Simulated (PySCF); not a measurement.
A mixed set of molecules.

All values: B3LYP/def2-SVPD (PySCF) at GFN2-xTB geometries, gas phase, one conformer each. Core orbitals are frozen in the response; Δα² is half the sum of the squared differences of the principal polarisabilities.

Question: Rank by HOMO energy, lowest first.
A. `C=CO[SiH2]C[SiH3]`
B. `[SiH3][C@@H]1CCO[SiH2]1`
C. `C=C(F)[SiH]1[SiH2]O[SiH2]1`
D. `C=CC[C@H](F)C(=O)F`
E. `C=C[Si@@H]([SiH3])OC`

Answer: D (-7.85 eV), B (-7.69 eV), E (-7.33 eV), C (-7.20 eV), A (-6.83 eV).

Question: Rank by HOMO–LUMO gap, highest first.
A. `CC(=S)[C@@H](C#N)CF`
B. `F[C@H]1OC=C[C@H]1F`
C. `[SiH2](C[SiH3])OC=C`
D. `C=C(F)[SiH]1[SiH2]O[SiH2]1`
E. `[SiH3][C@@H]1CCO[SiH2]1`

Answer: E (7.70 eV), C (6.95 eV), B (6.51 eV), D (5.88 eV), A (3.88 eV).

All values together:

```csv
SMILES,formula,μ (D),HOMO (eV),LUMO (eV),α (Å³),Δα (Å³),electrons,α per electron (Å³)
F[C@@H]1C=CO[C@@H]1F,C4H4F2O,2.98,-7.23,-0.73,7.41,2.03,54,0.137
[SiH3][C@@H]1CCO[SiH2]1,C3H10OSi2,1.29,-7.69,0.01,13.20,2.79,64,0.206
C=C(F)[SiH]1[SiH2]O[SiH2]1,C2H7FOSi3,2.20,-7.20,-1.32,16.56,6.01,78,0.212
C=CC[C@H](F)C(=O)F,C5H6F2O,2.71,-7.85,-1.34,9.52,2.29,62,0.154
CC(=S)[C@@H](C#N)CF,C5H6FNS,2.14,-6.82,-2.93,12.60,5.18,68,0.185
C=CO[SiH2]C[SiH3],C3H10OSi2,0.66,-6.83,0.12,13.97,5.07,64,0.218
C=C[Si@@H]([SiH3])OC,C3H10OSi2,0.37,-7.33,-0.71,14.45,4.22,64,0.226
```

Conformers: `[SiH3:1][C@@H:2]1[CH2:3][CH2:4][O:5][SiH2:6]1` with Si1–C2–C3–C4 -162°, C2–C3–C4–O5 40°, C3–C4–O5–Si6 -25°, C4–O5–Si6–C2 3°; `[CH2:1]=[C:2]([F:3])[SiH:4]1[SiH2:5][O:6][SiH2:7]1` with C1–C2–Si4–Si5 137°; `[CH2:1]=[CH:2][CH2:3][C@H:4]([F:5])[C:6](=[O:7])[F:8]` with C1–C2–C3–C4 -121°, C2–C3–C4–F5 -176°, C3–C4–C6–O7 -87°; `[CH3:1][C:2](=[S:3])[C@@H:4]([C:5]#[N:6])[CH2:7][F:8]` with C1–C2–C4–C5 -35°, C2–C4–C7–F8 -62°; `[CH2:1]=[CH:2][O:3][SiH2:4][CH2:5][SiH3:6]` with C1–C2–O3–Si4 -1°, C2–O3–Si4–C5 178°, O3–Si4–C5–Si6 -63°; `[CH2:1]=[CH:2][Si@@H:3]([SiH3:4])[O:5][CH3:6]` with C1–C2–Si3–Si4 57°, C2–Si3–O5–C6 -176°.

How closely does the mean polarisability follow the number of electrons in this set?

The correlation coefficient is 0.85; α per electron runs from 0.137 to 0.226 Å³.

Cost: 7 timed runs behind this (TDDFT B3LYP/def2-SVPD; inputs of 11 to 16 atoms) took 35 to 68 s of wall time each (median 48 s), on one thread of Arm Neoverse N1 or Arm Neoverse V1 (where recorded). Some hosts were shared, so the times are rough.
